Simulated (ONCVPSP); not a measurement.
## An odd input for ONCVPSP 4.0.1 (No (Z = 102))

Command:

```bash
oncvpsp.x < No.dat > No.out
```

Input:

```
# ATOM AND REFERENCE CONFIGURATION
# atsym  z   nc   nv     iexc    psfile
  No 102.00   13    5        4      upf
#
#   n    l    f
    1    0    2.00
    2    0    2.00
    2    1    6.00
    3    0    2.00
    3    1    6.00
    3    2   10.00
    4    0    2.00
    4    1    6.00
    4    2   10.00
    4    3   14.00
    5    0    2.00
    5    1    6.00
    5    2   10.00
    5    3   13.50
    6    0    2.00
    6    1    6.00
    6    2    0.50
    7    0    2.00
#
# PSEUDOPOTENTIAL AND OPTIMIZATION
# lmax
    3
#
#   l,   rc,      ep,       ncon, nbas, qcut
    0    2.30    0.00    5    8    4.40
    1    2.50    0.00    4    9    4.40
    2    3.05    0.00    5   10    5.90
    3    4.80    0.00    3    6   13.40
#
# LOCAL POTENTIAL
# lloc, lpopt,  rc(5),   dvloc0
    4    5    0.90    6.00
#
# VANDERBILT-KLEINMAN-BYLANDER PROJECTORs
# l, nproj, debl
    0    2    1.10
    1    3    1.00
    2    2    2.00
    3    2    3.40
#
# MODEL CORE CHARGE
# icmod, fcfact, rcfact
    3    5.75    1.65
#
# LOG DERIVATIVE ANALYSIS
# epsh1, epsh2, depsh
   -4.00    5.00    0.02
#
# OUTPUT GRID
# rlmax, drl
    6.00    0.01
#
# TEST CONFIGURATIONS
# ncnf
    4
# nvcnf
#   n    l    f
    5
    5    3   14.00
    6    0    2.00
    6    1    6.00
    6    2    0.00
    7    0    2.00
#
    5
    5    3   14.00
    6    0    2.00
    6    1    6.00
    6    2    0.00
    7    0    1.00
#
    5
    5    3   14.00
    6    0    2.00
    6    1    6.00
    6    2    0.00
    7    0    0.00
#
    5
    5    3   13.00
    6    0    2.00
    6    1    6.00
    6    2    1.00
    7    0    1.00
#
```

This is an input that runs to its end, with one change: rc of l = 3 set to 4.80 bohr. The unchanged file is no sound one. Note: ghosts flagged at negative energy: s at -263.9 eV, p at -29.1 eV; GHOST(+) flagged for d at 79.5 eV. A true bound ghost makes a file unfit for plane-wave use.

Q: How does the run end?

A: The program stops during the generation: "ERROR pspot: first pseudo wave function has node, program will stop". Messages: WARNING scattering state with energy 0.25000000; WARNING wellstate: negative energy specified for n= 7 l= 1; WARNING will be used for the first projector.

```
    Fraction of norm inside rc  0.454315
    Optimizing pswf for qcut=   5.90 a_B^-1,  ecut=  17.43 Ha
    Residual kinetic energy error=  2.59D-09 Ha

    Energy error per electron        Cutoff
         Ha          eV             Ha
         0.01000     0.27211        4.61
         0.00100     0.02721        6.76
         0.00010     0.00272        8.58
         0.00001     0.00027       10.26

Calculating optimized projector #   2

 for l=   2

    Fraction of norm inside rc  0.199601
    Optimizing pswf for qcut=   5.90 a_B^-1,  ecut=  17.43 Ha
    Residual kinetic energy error=  9.38D-09 Ha

    Energy error per electron        Cutoff
         Ha          eV             Ha
         0.01000     0.27211        6.38
         0.00100     0.02721        8.31
         0.00010     0.00272        9.80
         0.00001     0.00027       10.94

   Wellstate for l =  3  n = 11
     eigenvalue =   3.0859
     asymptotic potential =   3.5859
     half-point radius =  7.8200

Calculating optimized projector #   1

 for l=   3

    Fraction of norm inside rc  0.999783
    Optimizing pswf for qcut=  13.40 a_B^-1,  ecut=  89.81 Ha
    Residual kinetic energy error=  5.38D-09 Ha
 ERROR pspot:  first pseudo wave function has node,          program will stop
 ERROR pspot: try changing psp parameters for this l
```

Run times: of two timed runs behind this (1 unconverged or failed), the shorter lasted 4.5 s of wall time and the longer 11 s, on one thread (processor not recorded).
